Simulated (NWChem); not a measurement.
System: GaH4OCl; SMILES of its parts O.[Cl][GaH2]

Input file for NWChem:

```
start job
memory heap 200 mb stack 900 mb global 1100 mb
geometry units angstroms noautoz
  Ga     0.598960    -0.476943     0.049544
  H      1.084407    -1.012366    -1.341160
  H      1.269375    -0.638082     1.448098
  Cl    -0.696834     1.320940    -0.114828
  O     -1.209908    -1.607446     0.249906
  H     -1.823663    -0.850506     0.225173
  H     -1.414260    -2.137619    -0.531998
end
basis spherical
  Ga library pcseg-1
  H library pcseg-1
  Cl library pcseg-1
  O library pcseg-1
end
dft
  xc xpbe96 cpbe96
  iterations 150
  mulliken
end
task dft gradient
```

Excerpt of the output:

```
             Northwest Computational Chemistry Package (NWChem) 7.3.0
             --------------------------------------------------------

 C1  symmetry detected

                             Geometry "geometry" -> ""
                             -------------------------

 Output coordinates in angstroms (scale by  1.889725989 to convert to a.u.)

  No.       Tag          Charge          X              Y              Z
 ---- ---------------- ---------- -------------- -------------- --------------
    1 Ga                  31.0000     0.53186471    -0.50538801     0.00507908
    2 H                    1.0000     0.89060447    -1.03791920    -1.42464485
    3 H                    1.0000     1.05558078    -0.99294794     1.39049676
    4 Cl                  17.0000    -0.13612440     1.61410734     0.00140201
    5 O                    8.0000    -1.54493123    -1.02842964     0.06450537
    6 H                    1.0000    -1.89297324    -0.11881690     0.10617682
    7 H                    1.0000    -1.86745341    -1.39567521    -0.76935742

 Effective nuclear repulsion energy (a.u.)     269.2284509085

  pbe96 is a nonlocal functional; adding pw91lda local functional.

                                 NWChem DFT Module
                                 -----------------

 Summary of "ao basis" -> "ao basis" (spherical)
 ------------------------------------------------------------------------------
       Tag                 Description            Shells   Functions and Types
 ---------------- ------------------------------  ------  ---------------------
 Ga                         pcseg-1                 11       27   5s4p2d
 H                          pcseg-1                  3        5   2s1p
 Cl                         pcseg-1                  8       18   4s3p1d
 O                          pcseg-1                  6       14   3s2p1d

            General Information
            -------------------
          SCF calculation type: DFT
          Wavefunction type:  closed shell.
          No. of atoms     :     7
          No. of electrons :    60
           Alpha electrons :    30
            Beta electrons :    30
          Charge           :     0
          Spin multiplicity:     1
          Use of symmetry is: off; symmetry adaption is: off
          Maximum number of iterations: 150
          AO basis - number of functions:    79
                     number of shells:    37
          Convergence on energy requested:  1.00D-06
          Convergence on density requested:  1.00D-05
          Convergence on gradient requested:  5.00D-04

              XC Information
              --------------
          PerdewBurkeErnzerhof Exchange Functional  1.000
            Perdew 1991 LDA Correlation Functional  1.000 local
           PerdewBurkeErnz. Correlation Functional  1.000 non-local

             Grid Information
             ----------------
          Grid used for XC integration:  medium
          Radial quadrature: Mura-Knowles
          Angular quadrature: Lebedev.
          Tag              B.-S. Rad. Rad. Pts. Rad. Cut. Ang. Pts.
          ---              ---------- --------- --------- ---------
          Ga                  1.30      112          10.0       590
          H                   0.35       45          11.0       434
          Cl                  1.00       88          10.0       590
          O                   0.60       49           9.0       434
          Grid pruning is: on
          Number of quadrature shells:   429
          Spatial weights used:  Erf1

      Superposition of Atomic Density Guess
      -------------------------------------

 Sum of atomic energies:       -2459.13517450

      Non-variational initial energy
      ------------------------------

 Total energy =   -2459.767100
 1-e energy   =   -3960.687746
 2-e energy   =    1231.692196
 HOMO         =      -0.348753
 LUMO         =       0.025038

     ---------------------------------------------
      Total Density - Mulliken Population Analysis
     ---------------------------------------------

    Atom       Charge   Shell Charges
 -----------   ------   -------------------------------------------------------
    1 Ga  31    30.23   2.00  2.00  2.00  0.78  0.36  6.00  5.98  0.64  0.35 10.02  0.09
    2 H    1     1.15   0.72  0.42  0.00
    3 H    1     1.15   0.72  0.42  0.00
    4 Cl  17    17.61   2.00  2.00  1.23  0.73  6.00  4.01  1.64  0.01
    5 O    8     8.63   2.00  0.92  0.79  3.09  1.84  0.00
    6 H    1     0.61   0.52  0.04  0.05
    7 H    1     0.62   0.53  0.04  0.05

   convergence    iter        energy       DeltaE   RMS-Dens  Diis-err
 ---------------- ----- ----------------- --------- --------- ---------
 d= 0,ls=0.0,diis     1  -2461.8785797130 -2.73D+03  1.50D-02  5.08D-01
 d= 0,ls=0.0,diis     2  -2461.8672512535  1.13D-02  9.18D-03  5.43D-01
 d= 0,ls=0.0,diis     3  -2461.9282608451 -6.10D-02  2.33D-03  7.42D-02
 d= 0,ls=0.0,diis     4  -2461.9361463041 -7.89D-03  8.51D-04  3.26D-03
 d= 0,ls=0.0,diis     5  -2461.9364409696 -2.95D-04  3.48D-04  9.80D-04
  Resetting Diis
 d= 0,ls=0.0,diis     6  -2461.9365680171 -1.27D-04  3.94D-05  1.01D-05
 d= 0,ls=0.0,diis     7  -2461.9365694392 -1.42D-06  1.93D-05  4.98D-07
 d= 0,ls=0.0,diis     8  -2461.9365694034  3.58D-08  1.18D-05  6.99D-07
 d= 0,ls=0.0,diis     9  -2461.9365695141 -1.11D-07  1.74D-06  1.88D-08

         Total DFT energy =    -2461.936569514075
      One electron energy =    -3962.376202851275
           Coulomb energy =     1344.005446911227
    Exchange-Corr. energy =     -112.794264482570
 Nuclear repulsion energy =      269.228450908542

 Numeric. integr. density =       60.000021488907

                       DFT Final Molecular Orbital Analysis
                       ------------------------------------

 Vector   28  Occ=2.000000D+00  E=-2.896373D-01
              MO Center=  3.8D-01,  1.3D-01,  2.1D-01, r^2= 3.7D+00
   Bfn.  Coefficient  Atom+Function         Bfn.  Coefficient  Atom+Function
  ----- ------------  ---------------      ----- ------------  ---------------
    47      0.425529  4 Cl pz                33      0.285413  3 H  s
    14      0.253117  1 Ga pz                28     -0.197132  2 H  s
    50      0.193336  4 Cl pz                44     -0.165294  4 Cl pz
    34      0.164003  3 H  s                 46      0.160337  4 Cl py
    11     -0.150449  1 Ga pz                29     -0.128339  2 H  s

 Vector   29  Occ=2.000000D+00  E=-2.696448D-01
              MO Center= -2.0D-01,  1.4D+00, -2.0D-03, r^2= 1.9D+00
   Bfn.  Coefficient  Atom+Function         Bfn.  Coefficient  Atom+Function
  ----- ------------  ---------------      ----- ------------  ---------------
    45      0.689064  4 Cl px                48      0.332653  4 Cl px
    42     -0.266738  4 Cl px                46      0.226152  4 Cl py
    60      0.124940  5 O  py                49      0.111587  4 Cl py
    59      0.100706  5 O  px                63      0.095120  5 O  py
    43     -0.087903  4 Cl py                58      0.087679  5 O  s

 Vector   30  Occ=2.000000D+00  E=-2.470050D-01
              MO Center=  2.6D-01,  6.1D-01, -3.3D-03, r^2= 3.7D+00
   Bfn.  Coefficient  Atom+Function         Bfn.  Coefficient  Atom+Function
  ----- ------------  ---------------      ----- ------------  ---------------
    47      0.612630  4 Cl pz                50      0.308303  4 Cl pz
    44     -0.236273  4 Cl pz                33     -0.228178  3 H  s
    28      0.227022  2 H  s                 14     -0.168321  1 Ga pz
    29      0.153839  2 H  s                 34     -0.146715  3 H  s
    11      0.100680  1 Ga pz                19     -0.092917  1 Ga d -1

 Vector   31  Occ=0.000000D+00  E=-4.823423D-02
              MO Center= -6.0D-01, -8.3D-01, -3.2D-01, r^2= 5.2D+00
   Bfn.  Coefficient  Atom+Function         Bfn.  Coefficient  Atom+Function
  ----- ------------  ---------------      ----- ------------  ---------------
    58      0.611179  5 O  s                 76     -0.568180  7 H  s
    15      0.461893  1 Ga px                12      0.257220  1 Ga px
    71     -0.223566  6 H  s                 16      0.211938  1 Ga py
    45     -0.192325  4 Cl px                57      0.188097  5 O  s
    48     -0.151261  4 Cl px                61     -0.145085  5 O  pz

 Vector   32  Occ=0.000000D+00  E=-1.431628D-02
              MO Center=  1.8D-01, -1.2D-01, -1.0D-01, r^2= 5.8D+00
   Bfn.  Coefficient  Atom+Function         Bfn.  Coefficient  Atom+Function
  ----- ------------  ---------------      ----- ------------  ---------------
    16      0.703676  1 Ga py                 5      0.612901  1 Ga s
    41     -0.473386  4 Cl s                 76      0.448579  7 H  s
     4      0.379829  1 Ga s                 49      0.348748  4 Cl py
    58     -0.333286  5 O  s                 34     -0.309946  3 H  s
    29     -0.292795  2 H  s                 71      0.292111  6 H  s

[...]

                         DFT ENERGY GRADIENTS

    atom               coordinates                        gradient
                 x          y          z           x          y          z
   1 Ga      1.005079  -0.955045   0.009598   -0.008624   0.005189   0.000730
   2 H       1.682998  -1.961383  -2.692188   -0.000186  -0.000029   0.001354
   3 H       1.994758  -1.876400   2.627658    0.000000   0.000008  -0.001554
   4 Cl     -0.257238   3.050221   0.002649    0.001193  -0.007799   0.000022
   5 O      -2.919497  -1.943450   0.121897   -0.002836   0.009876  -0.011744
   6 H      -3.577201  -0.224531   0.200645    0.005936  -0.011966  -0.000359
   7 H      -3.528975  -2.637444  -1.453875    0.004516   0.004721   0.011553
```

Level: PBE/pcseg-1. Structure relaxed at the PBE0/def2-SVP level.
